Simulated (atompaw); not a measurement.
Plane-wave convergence, PAW (atompaw) potential for lutetium (Lu)

```
Element                 : Lu
Generator               : atompaw 4.2.0.5
Type                    : PAW
Functional              : PBE
Relativity              : scalar-relativistic
Frozen core             : [Kr] 4d10 4f14
Valence charge          : 11
Reference configuration : 5s2 5p6 5d2 6s1 6p0
Partial waves           : 5s (bound): rc 1.55 bohr; 6s (bound): rc 2.40 bohr; 5p (bound): rc 1.65 bohr; 6p (bound, empty): rc 2.55 bohr; 5d (bound): rc 3.00 bohr; 5d channel at 2.35 Ry: rc 3.00 bohr
Local potential         : ultrasoft scheme with l = 3 at 1 Ry, radius 2.50 bohr
Core correction         : smooth core density matched at 1.75 bohr
Augmentation charge     : sinc compensation charge, radius 2.50 bohr; PAW radius 3.00 bohr; waves and projectors: custom polynom2 7 10 vanderbiltortho
```

The pseudo-atom Hamiltonian at the reference potential is diagonalised in spherical Bessel functions j_l(qr) that vanish at 20 bohr, with q² up to the cutoff. All-electron valence levels (Ry): 5s -4.4148, 6s -0.3260, 5p -2.2606, 6p -0.0965, 5d -0.0989.

**Question.** How do the lowest levels (Ry) of each channel move with the cutoff, and are there ghosts?

**Answer.**

```csv
cutoff (Ry),s #1,s #2,s #3,p #1,p #2,p #3,d #1,d #2,f #1,f #2,Σ f·Δε (mRy)
8,-4.2690,-0.3232,-0.0130,-1.4638,-0.0936,0.0365,-0.0863,0.0445,0.0869,0.2036,5100.7
10,-4.3719,-0.3246,-0.0132,-1.9835,-0.0952,0.0358,-0.0935,0.0435,0.0869,0.2036,1761.1
12,-4.4043,-0.3254,-0.0133,-2.1643,-0.0960,0.0355,-0.0964,0.0432,0.0869,0.2036,604.4
18,-4.4147,-0.3257,-0.0133,-2.2565,-0.0963,0.0354,-0.0975,0.0430,0.0869,0.2036,28.3
21,-4.4147,-0.3258,-0.0133,-2.2599,-0.0964,0.0354,-0.0982,0.0430,0.0869,0.2036,6.3
25,-4.4147,-0.3259,-0.0133,-2.2605,-0.0964,0.0353,-0.0984,0.0429,0.0869,0.2036,2.4
30,-4.4147,-0.3259,-0.0134,-2.2605,-0.0965,0.0353,-0.0985,0.0429,0.0869,0.2036,2.0
35,-4.4147,-0.3259,-0.0134,-2.2605,-0.0965,0.0353,-0.0987,0.0429,0.0869,0.2036,1.3
45,-4.4148,-0.3260,-0.0134,-2.2605,-0.0965,0.0353,-0.0988,0.0429,0.0869,0.2036,0.9
50,-4.4148,-0.3260,-0.0134,-2.2605,-0.0965,0.0353,-0.0988,0.0429,0.0869,0.2036,0.7
55,-4.4148,-0.3260,-0.0134,-2.2606,-0.0965,0.0353,-0.0988,0.0429,0.0869,0.2036,0.6
400,-4.4148,-0.3260,-0.0134,-2.2606,-0.0965,0.0353,-0.0989,0.0429,0.0869,0.2036,0.0
```

Result: no extra level below or beside the all-electron valence levels (s, p, d, f tested); 10 mRy is reached at 21 Ry and 1 mRy at 45 Ry.

The atompaw run behind this took 2.1 min on one thread (processor not recorded).
